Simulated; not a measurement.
The silicon ion Si4+, configuration [Ne].

Method: scalar-relativistic Kohn-Sham, BLYP, spin-polarised, spherical densities, finite nucleus; Fermi nuclear charge, rms radius 3.1224 fm; computed with a radial shooting solver on a logarithmic mesh with Libxc functionals.

Energy parts (eV):
total: -7788.337
kinetic: 7809.718
electron-nucleus: -18044.105
Hartree: 2980.475
exchange-correlation: -534.425

Orbitals (lengths in bohr, moments of r in powers of bohr; r(max) is where P^2 peaks):
[
 {"orbital": "1s", "occ.": "2", "eigenvalue (eV)": "-1842.402", "r(max)": "0.07260", "<r^4>": "0.0007197", "<1/r>": "13.64"},
 {"orbital": "2s", "occ.": "2", "eigenvalue (eV)": "-192.2269", "r(max)": "0.4532", "<r^4>": "0.2656", "<1/r>": "2.594"},
 {"orbital": "2p", "occ.": "6", "eigenvalue (eV)": "-148.6084", "r(max)": "0.3854", "<r^4>": "0.2757", "<1/r>": "2.482"},
 {"orbital": "3s", "occ.": "0", "eigenvalue (eV)": "-51.8292", "r(max)": "1.571", "<r^4>": "17.54", "<1/r>": "0.7983"}
]

The highest occupied level is 2p at -148.61 eV. The density falls to 0.001 e/bohr^3 at r = 1.80 bohr.

Run time: the calculation behind this took 0.16 s of wall time on one thread (processor not recorded).
